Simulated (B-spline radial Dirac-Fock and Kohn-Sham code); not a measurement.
Elastic scattering of 33.8 keV electrons by atomic bohrium

Level of theory: relativistic (Dirac) partial waves in the static field of the Dirac-Fock atom with Furness-McCarthy exchange, without polarisation or absorption potentials; a B-spline atomic structure program.

The run's input, task.json:

```json
{"items": [{
  "Z": 107,
  "q": 0,
  "cfg": [[1, 0, 2], [2, 0, 2], [2, 1, 6], [3, 0, 2], [3, 1, 6], [3, 2, 10], [4, 0, 2], [4, 1, 6], [4, 2, 10], [4, 3, 14], [5, 0, 2], [5, 1, 6], [5, 2, 10], [5, 3, 14], [6, 0, 2], [6, 1, 6], [6, 2, 5], [7, 0, 2]],
  "A": 270,
  "rrms": 5.9733,
  "do": "elastic",
  "energies": [[33800.0, 0]],
  "theta": [0, 10, 20, 30, 40, 50, 60, 70, 80, 90, 100, 110, 120, 130, 140, 150, 160, 170, 180]
}]}
```

Command: `python xray2_run.py task.json out`

```tsv
θ (°)	dσ/dΩ (Å²/sr)	Sherman function
0	167	0.000
10	0.370	0.003
20	0.0439	0.000
30	0.0133	-0.029
40	0.00549	-0.033
50	0.00265	0.040
60	0.00143	0.179
70	0.000854	0.296
80	0.000572	0.267
90	0.000440	0.039
100	0.000395	-0.280
110	0.000402	-0.513
120	0.000440	-0.594
130	0.000494	-0.561
140	0.000552	-0.470
150	0.000605	-0.357
160	0.000647	-0.237
170	0.000675	-0.118
180	0.000684	0.000
```

The total elastic cross section is 0.576 Å², the first transport cross section 0.0118 Å² and the second, weighted with (3/2) sin²θ, 0.0210 Å². The mean deflection is ⟨1 − cos θ⟩ = 0.0204, and 0.52 % of the collisions scatter beyond 90°.

On this grid of angles the cross section has a minimum near 100°.

Phase shifts modulo π (rad) for κ = −1 to −5: 0.657, -1.229, 0.851, 0.127, -0.394.

Values without a named source are computed, but for edge energies of neutral atoms, which are taken from tables.
